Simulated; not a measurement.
The numbers below are computed, except where a source is named.
All-electron atom: Fm89+ in [He] 2s2 2p5 3s2 (not the ground configuration). Level of theory: non-relativistic Kohn-Sham, TPSS, spin-polarised, spherical densities, point nucleus; open shells are filled with parallel spins first (spin-orbit coupling, left out, can overturn this in heavy ions); meta-GGA in the generalised Kohn-Sham scheme; relativity is left out, which matters for an element this heavy (a radial shooting solver on a logarithmic mesh with Libxc functionals).

Unscreened Slater integrals over Kohn-Sham orbitals (cm^-1). They are taken over the spin-up orbitals.

| integral | value |
|---|---|
| F0(3s,3s) | 1377700 |
| F0(3s,2p) | 1801300 |
| G1(3s,2p) | 192820 |
| F0(3s,2s) | 1750400 |
| G0(3s,2s) | 152650 |
| F0(2p,2p) | 3828200 |
| F2(2p,2p) | 1844500 |
| F0(2p,2s) | 3436700 |
| G1(2p,2s) | 1891400 |
| F0(2s,2s) | 3198000 |

Derived for the open shells (J is the average intra-shell exchange parameter used in DFT+U). 2p: J = F2/5 = 368900 cm^-1.

The run behind this took 0.07 s (wall time) on one thread (processor not recorded).
